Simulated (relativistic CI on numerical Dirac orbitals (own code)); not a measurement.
**Bk XVII: q coefficients and field-shift factors**

Computed by Dirac-Coulomb-Breit CI, orbitals from a KLI potential per configuration, derivatives by finite differences, unscaled Slater integrals, QED left out (own radial code, finite nucleus).

Configuration list (outside the closed core [Xe] 4f14 5d10): 5f 6s2, 6s2 6p, 5f 6s 6p, 5f3, 5f2 6s, 6s 6p2, 5f2 6p, 5f 6p2, 6p3. Double excitations out of closed p, d and f shells are left out; levels of such configurations are missing from the list, as are those of other unlisted configurations, and high levels can miss mixing partners.

With x = (α/α₀)² − 1 an excitation energy changes as ω = ω₀ + qx; K = 2q/ω₀ is the relative enhancement. Terms are leading LS components, so labels can repeat. The field-shift factor is F = δν/δ⟨r²⟩ for the transition from the lowest level.

Lowest level 6s2 6p 2P°_1/2.

| Level | ω₀ (cm⁻¹) | q (cm⁻¹) | K | F (GHz/fm²) |
| --- | --- | --- | --- | --- |
| 5f 6s2 2F°_5/2 | 11005.7 | 404400 | 73.5 | -300 |
| 5f 6s2 2F°_7/2 | 28703.9 | 418300 | 29.1 | -293 |
| 6s2 6p 2P°_3/2 | 200803.7 | 299300 | 2.98 | -225 |
| 5f 6s 6p 4G_5/2 | 207755.8 | 464300 | 4.47 | -1680 |
| 5f 6s 6p 4G_7/2 | 223604.7 | 572400 | 5.12 | -1730 |
| 5f 6s 6p 4F_3/2 | 226080.5 | 602400 | 5.33 | -1770 |
| 6s 6p2 4P_1/2 | 226420.8 | 134700 | 1.19 | -1470 |
| 5f2 6s 4H_7/2 | 227503.4 | 752000 | 6.61 | -1880 |
| 5f 6s 6p 4D_5/2 | 230776.3 | 559700 | 4.85 | -1740 |
| 5f2 6s 4H_9/2 | 232092.9 | 830700 | 7.16 | -1920 |
| 5f 6s 6p 2F_7/2 | 232860.0 | 500600 | 4.3 | -1700 |
| 5f2 6s 4H_9/2 | 241635.7 | 687600 | 5.69 | -1810 |
| 5f2 6s 4F_3/2 | 243618.1 | 733400 | 6.02 | -1850 |

At this charge transitions that keep the count of f electrons are usually good to a few per cent. Terms inside the open d or f shell come out 10 to 20 % too wide with unscaled integrals. Levels that differ in their count of f electrons can be misplaced by several ten thousand cm⁻¹, since the correlation energy of f electrons is missing or only estimated; rates across such gaps can be off by orders of magnitude. The computed lowest level isn't the tabulated ground level, which NIST ASD gives as 5f 2F°5/2; for such ions that label comes from theory and may be the wrong one.
